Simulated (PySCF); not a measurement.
Vertical ionisation of several complexes

Computed with PySCF 2.14.0, PBE0, def2-SVP on the ligands and scalar-relativistic core potentials on the metal (def2; Stuttgart 1997 for actinides; CRENBL for Ra), no spin-orbit coupling, vacuum. One electron is taken off at the relaxed geometry; the lower of the one or two spin states computed is given. Charges are Mulliken's.

| compound | state | point group | M–first ligand (Å) | ionisation energy (eV) | −ε(HOMO) (eV) | state after | change of charge on M (e) | spin on M after (e) |
| --- | --- | --- | --- | --- | --- | --- | --- | --- |
| Bi(CH3)H4 | singlet | C3v | 2.320 | 7.74 | 5.82 | doublet | -0.08 | -0.21 |
| HfF4 | singlet | Td | 1.905 | 14.45 | 12.04 | doublet | 0.22 | -0.12 |
| NoH2 | singlet | C2v | 2.025 | 7.63 | 5.44 | doublet | 0.36 | -0.04 |
| Hf(NH2)4 | singlet | S4 | 2.050 | 8.31 | 6.52 | doublet | 0.19 | -0.17 |
| Y(SH)3 | singlet | C1, nearly C3h | 2.546 | 9.21 | 7.50 | doublet | 0.19 | -0.11 |

Problem. What follows for compound BiO(OH), state singlet, point group Cs, M–first ligand (Å) 1.916?

Solution. ionisation energy (eV): 9.13, −ε(HOMO) (eV): 7.25, state after: doublet, change of charge on M (e): 0.49, spin on M after (e): -0.11.

One start shape was tried for each compound. Distances are means of the shortest metal–ligand contacts. Open shells may have lower solutions than those found.

Run times: 19 timed runs behind this (inputs of 3 to 13 atoms) took 1 s to 2.8 min of wall time each (median 8.7 s), on 2 threads of various AMD EPYC, Arm Neoverse and Intel Xeon processors. The hosts were shared with other jobs.
